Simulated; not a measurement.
Consider the formal hydrolysis of a C–Si bond: `CSC[SiH3]` + H₂O → `CSCO` + SiH₄.

Program: an electronic-structure code. Geometries: PBE0-D4/def2-TZVP. ΔE: electronic, gas phase. CCSD(T)/CBS is the MP2 limit (def2-TZVPP, def2-QZVPP) plus CCSD(T) − MP2 in def2-TZVPP, frozen cores. This one scheme is used for every species. DFT in def2-TZVPP. B3LYP here is the variant with VWN-RPA as its local correlation; programs differ in this. Each species was taken in one conformer, which may not be the lowest.

`CSC[SiH3]`:

Cartesian coordinates in Å:
```
C 1.504 -1.136 1.354
S -0.172 -0.534 1.118
C -0.009 0.263 -0.483
Si -1.652 1.002 -1.028
H 1.528 -1.649 2.317
H 2.219 -0.312 1.376
H 1.781 -1.845 0.571
H 0.316 -0.462 -1.237
H 0.738 1.062 -0.436
H -1.461 1.655 -2.351
H -2.113 2.017 -0.047
H -2.680 -0.062 -1.155
```

H₂O:

```xyz
3

O     0.240   -0.185    0.244
H     0.100   -0.366   -0.688
H    -0.340    0.552    0.444
```

`CSCO`:

Cartesian coordinates in Å:
```
C -1.291 -0.560 0.627
S -0.015 -1.139 -0.501
C 1.197 0.176 -0.282
O 0.776 1.436 -0.725
H -2.158 -1.207 0.495
H -0.955 -0.625 1.664
H -1.571 0.465 0.390
H 2.092 -0.176 -0.807
H 1.435 0.285 0.778
H 0.488 1.345 -1.639
```

SiH₄:

```xyz
5

Si    0.000    0.000    0.000
H    -0.407   -0.495    1.339
H     0.174   -1.151   -0.921
H     1.282    0.741    0.115
H    -1.049    0.906   -0.533
```

```csv
level,ΔE (kJ/mol)
B97M-V,61.4
B3LYP-D4,61.5
PBE-QIDH,70.2
r2SCAN0,65.6
RPA@PBE/def2-TZVPP,61.4
CCSD/def2-TZVPP,67.2
HF/CBS(def2),55.9
MP2/CBS(def2),82.8
```

(1) What does CCSD(T)/CBS give? (Best estimate.)

Largest T1 diagnostic among the species: 0.011.

## Answers

(1) Computed: +74.2 kJ/mol. The listed levels differ from it by -12.8, -12.7, -4.0, -8.6, -12.8, -7.0, -18.3, 8.6 kJ/mol.

Leaving LDA and LC-ωPBE aside and taking each functional with its dispersion term where it has one, the values, not all of them listed here, spread over 12.5 kJ/mol, from BLYP-D4 to PBE-QIDH. From BLYP to BHLYP (50 % exact exchange), in def2-TZVPP and without D4, ΔE moves by +7.6 kJ/mol. The D4 term adds +6.0 kJ/mol with B3LYP and +3.4 kJ/mol with PBE0; it sums over pairs of atoms, weighted by their polarisabilities, and B3LYP, whose exchange is more repulsive, gets the larger term.

CCSD(T)/CBS has its own doubt, a few kJ/mol and more with outer-core shells, so smaller differences from it don't rank the levels.

Wall times of runs on species here (3 to 12 atoms): BLYP-D4/def2-TZVPP single point (4 runs), 0.2 to 2.1 s each on 2 to 4 threads; LC-wPBE/def2-TZVPP single point (2 runs), 2.6 to 2.7 s each on 2 to 4 threads; B97M-V/def2-TZVPP single point (4 runs), 0.55 to 9 s each on 2 to 4 threads; CCSD(T)/def2-QZVPP single point (2 runs), 1.4 to 12 s each on 2 threads; MP2/def2-QZVPP single point (2 runs), 21 to 23 s each on 2 to 4 threads; PBE0-D4/def2-TZVP vibrational analysis (4 runs), 0.8 s to 2.2 min each on 2 to 4 threads. They ran on AMD EPYC 7B13 or Arm Neoverse V2 (where recorded). Some hosts were shared with other jobs. The program was a development build.
